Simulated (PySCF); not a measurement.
How methods differ on the ionisation energy of Cm⁹⁰⁺

Cm⁹⁰⁺ [He] 2s2 2p2 (3P) → Cm⁹¹⁺ [He] 2s2 2p1 (2P), as a difference of total energies. All numbers are calculated (PySCF 2.14, scalar relativity by spin-free X2C-1e, in an uncontracted even-tempered set (18 s from 82 bohr⁻², ratio 2.2; 13 p from 110 bohr⁻², ratio 2.2; 5 d from 390 bohr⁻², ratio 2.4; 5 f from 580 bohr⁻², ratio 2.4; 4 g from 870 bohr⁻², ratio 2.4)). Correlated levels: nothing frozen; virtual orbitals above 40 to 60 times the deepest correlated orbital energy dropped. The calculations carry no spin-orbit coupling.

| method | ionisation energy (eV) |
| --- | --- |
| UHF | 31126.6 |
| LDA | 31114.1 |
| PBE | 31123.5 |
| r2SCAN | 31132.8 |
| PW91 | 31126.3 |
| r2SCANh | 31132.3 |
| SCS-MP2 (all electrons) | 31126.8 |

Estimate what MP2 (all electrons) gives.

31127.2 eV, closest to SCS-MP2 (all electrons) among the rows shown.

Estimate what PBE0 gives.

31124.6 eV, closest to PBE among the rows shown.

Spin-orbit coupling is strong in these open shells (close to jj coupling). The scalar numbers leave it out and a first-order estimate fails, so it can dominate the gap to the real levels.

For this ion Breit and QED terms and the two-electron picture change, all absent here, outweigh the differences among the correlated methods.

For comparison: 34600 ± 300 eV (theoretical estimate listed by NIST; NIST Atomic Spectra Database, ionization energies).
